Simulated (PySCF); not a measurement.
Molecule: SMILES C=C(NC=O)OC, C4H7NO2.

Geometry (Å), atoms numbered from 1 in this order:
```xyz
14

C     1.034    0.802   -0.189
C    -0.043    0.042   -0.044
N    -1.300    0.302   -0.610
C    -1.664    1.344   -1.395
O    -0.970    2.255   -1.760
O    -0.152   -1.122    0.670
C     1.000   -1.584    1.336
H     0.981    1.695   -0.779
H     1.974    0.558    0.266
H    -1.987   -0.401   -0.377
H    -2.731    1.262   -1.681
H     0.705   -2.506    1.833
H     1.343   -0.859    2.080
H     1.809   -1.791    0.629
```

Frames of a GFN2-xTB Langevin trajectory at 300 K; GIAO PBE0/pcSseg-1 shieldings in PySCF 2.14, gas phase, non-relativistic; equivalent atoms averaged within each frame.

δ = σ(ref) − σ, references computed at the same level: ¹³C (186.93 ppm) and ¹H (31.72 ppm) vs TMS; NH3 for ¹⁵N (267.73 ppm); ¹⁷O (336.08 ppm) vs H2O. The references are static minima.

Q: How do the shifts (ppm) fluctuate along the trajectory?

A: 
```
         time (fs)     C2     C4    C1    C7     N3     O5     O6   H11   H10    H8
               250  161.6  152.3  76.9  51.5  165.2  428.2  113.9  8.32  6.13  5.81
               425  163.0  149.1  80.9  53.1  165.4  401.4  119.2  7.25  5.64  5.80
               625  162.4  166.0  77.7  47.6  158.1  495.2  110.3  8.91  6.41  6.24
               800  155.3  156.6  77.1  51.4  159.9  461.4   88.3  9.24  6.03  5.71
              1000  165.6  153.8  81.5  60.1  162.7  429.3  114.8  8.10  6.11  6.12
    mean of frames  161.6  155.6  78.8  52.7  162.3  443.1  109.3  8.36  6.06  5.94
standard deviation    3.8    6.4   2.2   4.6    3.2   36.0   12.2  0.77  0.28  0.23
```

5 frames give an uncertainty of the mean of about the standard deviation over 2.2 at best, since frames this close in time may not be independent; classical motion lacks zero-point vibration, and the reference would need the same averaging.

Time and hardware: 5 timed runs behind this (PBE0/pcSseg-1 NMR shielding; inputs of 14 atoms) took 16 to 23 s of wall time each (median 16 s), on one thread of Intel Xeon Platinum 8488C. The hosts were shared with other jobs, which can slow a run.
